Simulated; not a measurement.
Pu III, configuration [Rn] 5f6.

Calculated with a radial shooting solver on a logarithmic mesh with Libxc functionals: Dirac Kohn-Sham, PBE, spin-unpolarised, spherical densities, point nucleus; open shells are shared between the two j in proportion to 2j + 1.

Energy parts (eV):
total: -807942.86
kinetic: 1004089.40
electron-nucleus: -2097754.21
Hartree: 299278.92
exchange-correlation: -13556.96

Orbitals (lengths in bohr, moments of r in powers of bohr; r(max) is where P^2 peaks; r(90%) holds 90 % of the orbital's charge):
orbital	occ.	eigenvalue (eV)	r(max)	<r>	r(90%)
1s1/2	2	-122116.2	0.007793	0.01320	0.0245
2s1/2	2	-23001.35	0.04692	0.05462	0.0866
2p1/2	2	-22187.12	0.03330	0.04412	0.0749
2p3/2	4	-17922.03	0.04251	0.05464	0.0889
3s1/2	2	-5854.416	0.1326	0.1424	0.210
3p1/2	2	-5485.878	0.1226	0.1336	0.202
3p3/2	4	-4497.444	0.1409	0.1525	0.229
3d3/2	4	-3922.014	0.1082	0.1313	0.204
3d5/2	6	-3724.079	0.1130	0.1369	0.211
4s1/2	2	-1518.800	0.2949	0.3089	0.442
4p1/2	2	-1351.978	0.2907	0.3069	0.445
4p3/2	4	-1091.485	0.3258	0.3440	0.497
4d3/2	4	-828.3319	0.3132	0.3398	0.503
4d5/2	6	-780.7971	0.3232	0.3508	0.518
4f5/2	6	-434.6022	0.2735	0.3379	0.523
4f7/2	8	-421.9839	0.2779	0.3433	0.530
5s1/2	2	-348.8553	0.6093	0.6398	0.903
5p1/2	2	-283.1558	0.6258	0.6641	0.945
5p3/2	4	-219.9506	0.6980	0.7437	1.06
5d3/2	4	-124.2514	0.7504	0.8285	1.21
5d5/2	6	-114.8680	0.7738	0.8566	1.25
6s1/2	2	-62.1142	1.296	1.419	2.02
6p1/2	2	-43.2486	1.416	1.589	2.29
6p3/2	4	-33.3120	1.619	1.836	2.65
5f5/2	2.57143	-15.6571	0.9834	1.366	2.24
5f7/2	3.42857	-14.6241	1.004	1.414	2.33

The highest occupied level is 5f7/2 at -14.624 eV. The density falls to 0.001 e/bohr^3 at r = 3.77 bohr.

The run behind this took 0.21 s of wall time on one thread (processor not recorded).
